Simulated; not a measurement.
Input:

Input:
```yaml
crystal:
  periodic: [false, false, false]
  atoms:
    - {symbol: Li, position_ang: [0.03205239, -0.01973412, -0.97592190]}
    - {symbol: Cl, position_ang: [0.01674970, -0.03304766, 0.98055370]}
basis:
  gaussian:
    orbitals: def2-TZVP
hamiltonian:
  xc: b3lyp
  dispersion: d3bj
relax: {f_tol: 0.002, max_steps: 150}
```

Task: What final total energy does it print?

Result: -467.83335 Eh (B3LYP-D3(BJ)/def2-TZVP). The basis has 51 functions.
